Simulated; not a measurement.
Values are calculated unless marked as measured or tabulated.
All-electron atom: the actinium ion Ac10+ in [Xe] 4f14 5d10 6s1. Code: a radial shooting solver on a logarithmic mesh with Libxc functionals. Model: Dirac Kohn-Sham, BLYP, spin-unpolarised, spherical densities, finite nucleus; Fermi nuclear charge, rms radius 5.6697 fm. Some entries of the table are withheld. Estimate them.

orbital,occ.,eigenvalue (hartree),<r^2> (bohr^2),r(max) (bohr)
1s1/2,2,-3928.545,(1),0.008617
2s1/2,2,(2),0.004257,0.05105
2p1/2,2,-702.5296,0.002950,0.03671
2p3/2,4,-583.0744,0.004119,0.04526
3s1/2,2,-185.2805,0.02752,0.1439
3p1/2,2,-173.3350,0.02479,0.1334
3p3/2,4,-146.0587,0.03096,0.1504
3d3/2,4,-126.6826,0.02334,0.1160
3d5/2,6,-121.0535,0.02499,0.1206
4s1/2,2,-49.64284,0.1288,0.3209
4p1/2,2,(3),0.1289,0.3171
4p3/2,4,(4),0.1574,0.3506
4d3/2,4,-28.64850,0.1585,(5)
4d5/2,6,-27.35093,0.1677,(6)
4f5/2,6,-16.01390,0.1659,0.2997
4f7/2,8,-15.68658,0.1706,0.3040
5s1/2,2,-14.34926,(7),0.6739
5p1/2,2,-12.32049,0.6197,0.6959
5p3/2,4,-10.72393,0.7532,0.7671
5d3/2,4,-7.72200,0.9569,0.8367
5d5/2,6,-7.48134,1.010,0.8600
6s1/2,1,-5.72740,2.316,1.387

Answer. 
(1) 1s1/2 <r^2> (bohr^2): 0.0002874
(2) 2s1/2 eigenvalue (hartree): -728.5368
(3) 4p1/2 eigenvalue (hartree): -44.29245
(4) 4p3/2 eigenvalue (hartree): -37.29913
(5) 4d3/2 r(max) (bohr): 0.3391
(6) 4d5/2 r(max) (bohr): 0.3489
(7) 5s1/2 <r^2> (bohr^2): 0.5664

The calculation behind this took 0.18 s (wall time) on one thread (processor not recorded).
